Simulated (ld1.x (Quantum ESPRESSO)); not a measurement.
## LDA (PZ) PAW dataset for gold, fully relativistic all-electron reference.

```json
{
  "Element": "gold (Au)",
  "Generator": "ld1.x (Quantum ESPRESSO) 7.5",
  "Type": "PAW",
  "Functional": "LDA (PZ)",
  "Relativity": "fully relativistic",
  "Frozen core": "[Kr] 4d10",
  "Valence charge": "33",
  "Reference configuration": "4f14 5s2 5p6 5d10 6s1 6p0",
  "Partial waves": "5s (bound): rcut 1.30, rcutus 1.35 bohr; 6s (bound): rcut 1.30, rcutus 1.35 bohr; 5p (bound): rcut 1.40, rcutus 1.60 bohr; 6p (bound, empty): rcut 1.40, rcutus 1.60 bohr; 5d (bound): rcut 1.75, rcutus 2.40 bohr; 5d channel at 0.8 Ry: rcut 1.75, rcutus 2.40 bohr; 4f (bound): rcut 1.00, rcutus 1.10 bohr; 4f channel at -5.45 Ry: rcut 1.00, rcutus 1.10 bohr",
  "Local potential": "all-electron potential smoothed inside 1.80 bohr (lloc = -1)",
  "Core correction": "Bessel-smoothed model core, default radius (core density twice the valence density)",
  "Augmentation charge": "PSQ, radius 1.05 bohr"
}
```

Open shells are filled in proportion to 2j + 1 (rel_dist='average').

All-electron outer shells of the reference configuration (LDA (PZ), scalar-relativistic, ld1.x):

```csv
shell,level (eV),outermost node (bohr),outermost maximum (bohr)
4p,-545.77,0.22,0.40
4d,-325.88,0.20,0.41
5s,-108.78,0.48,0.84
4f,-81.59,–,0.37
5p,-60.06,0.52,0.96
5d,-7.12,0.56,1.21
6s,-6.09,1.11,2.32
6p,-0.89,1.32,3.51
```

(1) Does this generation succeed?

Results:

(1) No. ld1.x (Quantum ESPRESSO) 7.5 stopped with "compute_chi: chi too large beyond r_c": the function χ = (ε − T − V_loc)φ does not vanish beyond the cutoff radius.

Timing: the run behind this lasted 0.22 s of wall time on one thread (processor not recorded).
